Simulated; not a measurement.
Rn77+, configuration [He] 2s2 2p5 (the NIST ground configuration).

Method: scalar-relativistic Kohn-Sham, PBE, spin-unpolarised, spherical densities, point nucleus; computed with a radial shooting solver on a logarithmic mesh with Libxc functionals.

Energy parts (hartree):
| part | energy |
|---|---|
| total | -14670.9665 |
| kinetic | 17764.6374 |
| electron-nucleus | -33097.2204 |
| Hartree | 812.3807 |
| exchange-correlation | -150.7642 |

Orbitals (lengths in bohr, moments of r in powers of bohr; <r^-3> diverges for s and p1/2; r(max) is where P^2 peaks):
orbital,occ.,eigenvalue (hartree),<r^-3>,<1/r>,<r>,r(max)
1s,2,-3922.828,-,109.6,0.01501,0.009109
2s,2,-935.3183,-,26.26,0.06209,0.05284
2p,5,-837.1422,37570,22.62,0.05662,0.04424

The highest occupied level is 2p at -22780 eV. Summed over all electrons, <r^2> = 0.02930 bohr^2, which gives a Langevin (diamagnetic) susceptibility term of -0.0232 x 10^-6 cm^3/mol.

The calculation behind this took 0.07 s (wall time) on one thread (processor not recorded).
